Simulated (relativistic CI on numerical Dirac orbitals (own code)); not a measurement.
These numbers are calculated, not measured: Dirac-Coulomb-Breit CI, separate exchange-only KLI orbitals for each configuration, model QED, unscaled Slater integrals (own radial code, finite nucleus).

The strongest absorption lines from the ground level of an ion, among the configurations computed and to levels below about 753 eV (vacuum wavelength in nm, gf): 3.2659 (0.002), 4.2913 (3.3), 5.1970 (1.2).

(1) Which ion is it?
A. No⁴⁰⁺
B. Db⁴¹⁺
C. Hs⁴⁴⁺
D. No³⁸⁺

Results:

(1) D. No³⁸⁺ has 64 electrons and the ground level 4f14 5s2 5p2 3P_0; the strongest line goes to 4f14 5s2 5p 5d 3D°_1. The pattern of lines fixes the number of electrons, and along that sequence the line energies rise steadily with the charge (about as its square where n changes within one kind of shell, about linearly where n is kept but much faster in heavy ions where fine structure, which grows about as Z⁴, sets the gap, and irregularly where shells cross), which fixes Z. Configurations outside the model, such as inner-shell arrays, can give stronger lines. At this charge energies of transitions that change n are usually good to better than 1 %, and those within a shell (Δn = 0) to a few per cent.

LS names give the leading component of a level, which can be under half, so a name can repeat, a term be missing and a line seem to break the LS rules.

Run time: the run behind this took 2.3 s (wall time) on one thread (processor not recorded).
